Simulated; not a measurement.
Excited configurations of Fr XVI: one electron is placed in a higher orbital outside [Xe] 4f14 5d3. The ground configuration is [Xe] 4f14 5d4. All-electron calculation, scalar-relativistic Kohn-Sham, r2SCAN, spin-polarised, spherical densities, finite nucleus; open shells are filled with parallel spins first (spin-orbit coupling, left out, can overturn this in heavy ions); meta-GGA in the generalised Kohn-Sham scheme; Fermi nuclear charge, rms radius 5.6951 fm. Program: a radial shooting solver on a logarithmic mesh with Libxc functionals. Excitation = E - E(ground); binding = E(ion) - E, where the ion is the core of charge +16; n* = 16/sqrt(2 binding) in atomic units. These energies are relativistic, and a one-electron ion of charge +16 with no core already has n* below n in this formula (scalar-relativistic equation, point nucleus: 5f 4.999, 6s 5.994, 6p 5.996, 6d 5.998, 6f 5.999, 7s 6.994, 7p 6.996, 7f 6.999). The quantum defect is therefore taken as that value minus n*, so that it holds no relativistic shift of the bare ion.

5f: excitation (eV) 98.283; binding (eV) 226.15; n* 3.925; quantum defect 1.075; eigenvalue (eV) -216.31; <r> (bohr) 1.093
6s: excitation (eV) 73.568; binding (eV) 250.86; n* 3.726; quantum defect 2.268; eigenvalue (eV) -243.98; <r> (bohr) 1.336
6p: excitation (eV) 106.04; binding (eV) 218.39; n* 3.994; quantum defect 2.003; eigenvalue (eV) -212.21; <r> (bohr) 1.478
6d: excitation (eV) 144.66; binding (eV) 179.77; n* 4.402; quantum defect 1.596; eigenvalue (eV) -174.27; <r> (bohr) 1.685
6f: excitation (eV) 184.53; binding (eV) 139.90; n* 4.990; quantum defect 1.009; eigenvalue (eV) -135.11; <r> (bohr) 1.995
7s: excitation (eV) 169.90; binding (eV) 154.53; n* 4.748; quantum defect 2.246; eigenvalue (eV) -150.63; <r> (bohr) 2.153
7p: excitation (eV) 186.02; binding (eV) 138.41; n* 5.016; quantum defect 1.980; eigenvalue (eV) -134.85; <r> (bohr) 2.339
7f: excitation (eV) 227.90; binding (eV) 96.527; n* 6.007; quantum defect 0.992; eigenvalue (eV) -93.623; <r> (bohr) 3.043

The Delta-SCF ionisation energy is 324.43 eV (NIST Atomic Spectra Database: 324 eV, theoretical). Self-interaction in the functional shifts the binding energies and quantum defects, so they are the method's values and not measured ones. Open shells are spherical and high-spin; term and fine-structure splittings are not resolved. Spin-orbit splitting is averaged out at the scalar-relativistic level.

Timing: 10 timed runs behind this took 0.15 to 0.19 s of wall time each (median 0.17 s), on one thread (processor not recorded).
